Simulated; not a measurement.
`C=C(O)B[SiH3]` + `BN[SiH3]` → `BN([SiH3])[SiH3]` + `BC(=C)O`  (cleavage of the Si–B bond)

Isolated molecules relaxed with PBE0-D4/def2-TZVP; ΔE leaves out vibrations. CCSD(T)/CBS adds triple-zeta CCSD(T) − MP2 to the extrapolated MP2 energy (def2 sets, frozen cores). Functionals use def2-TZVPP. One conformer a species, not always the lowest.

CCSD(T)/CBS gives -55.1 kJ/mol.

Q: Another level gave -55.5 kJ/mol. Which?
A. ωB97M-V/def2-TZVPP
B. r2SCAN/def2-TZVPP
C. PBE0-D4/def2-TZVPP
D. SCS-MP2/def2-TZVPP

A: A. ωB97M-V -55.5, PBE0-D4 -40.8, SCS-MP2/def2-TZVPP -64.1, r2SCAN -44.9 kJ/mol.

Largest T1 diagnostic among the species: 0.014.

From PBE to PBE0 (25 % exact exchange), in def2-TZVPP and without D4, ΔE moves by −8.4 kJ/mol. In def2-TZVPP, CCSD(T) changes the Hartree–Fock value by +14.6 kJ/mol (the triples alone add +2.0 kJ/mol) and MP2 changes it by +5.8 kJ/mol. The D4 term adds −5.2 kJ/mol with B3LYP and −2.6 kJ/mol with PBE0; it sums over pairs of atoms, weighted by their polarisabilities, and B3LYP, whose exchange is more repulsive, gets the larger term.

B3LYP here is the variant with VWN-RPA as its local correlation; programs differ in this.

CCSD(T)/CBS has its own doubt, a few kJ/mol and more with outer-core shells, so smaller differences from it don't rank the levels.

Wall-clock times of runs on species here (9 to 12 atoms): PBE0-D4/def2-TZVPP single point (4 runs), 1 to 15 s each; B97M-V/def2-TZVPP single point (3 runs), 3.7 to 30 s each; PBE0-D4/def2-TZVP relaxation (4 runs), 9 to 92 s each; PBE0-D4/def2-TZVP vibrational analysis (3 runs), 32 s to 6.5 min each. They ran on 2 to 4 threads of various Arm Neoverse and Intel Xeon processors. The hosts were shared, and the program was a development build.
